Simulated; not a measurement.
Values are calculated unless marked as measured or tabulated.
All-electron atom: Cd3+ in [Ar] 3d10 4s2 4p4 4d9 5s2 (not the ground configuration).

Code: a radial shooting solver on a logarithmic mesh with Libxc functionals. Model: scalar-relativistic Kohn-Sham, AM05, spin-unpolarised, spherical densities, finite nucleus; Fermi nuclear charge, rms radius 4.6087 fm.

Energy parts (eV):
| part | energy |
|---|---|
| total | -151890.616 |
| kinetic | 158020.953 |
| electron-nucleus | -365136.219 |
| Hartree | 59234.508 |
| exchange-correlation | -4009.858 |

Orbitals (lengths in bohr, moments of r in powers of bohr):
orbital  occ.  eigenvalue (eV)      <r>
1s          2        -26551.50  0.03042
2s          2        -3989.397   0.1318
2p          6        -3587.099   0.1149
3s          2        -786.9934   0.3586
3p          6        -654.9663   0.3572
3d         10        -447.9443   0.3345
4s          2        -155.5649   0.8635
4p          4        -115.7117   0.9315
4d          9         -57.2533    1.122
5s          2         -36.7375    2.135
5p          0         -27.6138    2.468
5d          0         -15.9753    3.416

The highest occupied level is 5s at -36.737 eV. The density falls to 0.001 e/bohr^3 at r = 3.57 bohr. Summed over all electrons, <r^2> = 31.78 bohr^2, which gives a Langevin (diamagnetic) susceptibility term of -25.2 x 10^-6 cm^3/mol. The electron density at the nucleus is 1.633e+05 e/bohr^3 (large components only).

The run behind this took 0.16 s (wall time) on one thread (processor not recorded).
